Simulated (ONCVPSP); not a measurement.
revPBE ONCV dataset for Pa, scalar-relativistic all-electron reference.

* Element: Pa (Z = 91)
* Generator: ONCVPSP 4.0.1
* Type: optimised norm-conserving Vanderbilt (ONCV)
* Functional: revPBE
* Relativity: scalar-relativistic
* Frozen core: [Xe] 4f14 5d10
* Valence charge: 13
* Reference configuration: 5f3 6s2 6p6 7s2
* Partial waves: 6s+7s: rc 2.20 bohr, ncon 4, nbas 7, qcut 4.2 1/bohr, 2 projectors; 6p: rc 1.75 bohr, ncon 4, nbas 8, qcut 3.7 1/bohr, 1 projector; d scattering state at 0.41 Ha: rc 2.25 bohr, ncon 5, nbas 9, qcut 3.8 1/bohr, 2 projectors, debl 1.1 Ha; 5f: rc 1.40 bohr, ncon 4, nbas 8, qcut 8.2 1/bohr, 2 projectors, debl 1.4 Ha
* Local potential: polynomial inside 0.85 bohr (lpopt 1, dvloc0 0 Ha)
* Core correction: Teter function, fcfact 5.25, rcfact 1.1

In the d channel the program set the typed energies aside and used 0.050, 1.150 Ha.

* Cutoffs needed: 92 Ha and 258 Ha (the cutoffs (Ha) at which the residual kinetic energy of the hardest occupied pseudo-wave falls to 1 and 0.1 mHa per electron)
* Ghost test: ghosts flagged at negative energy: s at -381.4 eV, p at -241.4 eV, d at -22.6 eV (a further GHOST(-) flag falls on a real empty level of the atom); GHOST(+) flagged for s at 97.0 eV; a true bound ghost makes a file unfit for plane-wave use
* Configuration tests: 4 of 4 tests not solved or not reliable
* rms error of d²Exc/dni dnj: 5.29 mHa without and 2.28 mHa with the model core

The ONCVPSP run behind this took 4.8 s of wall time on one thread (processor not recorded).
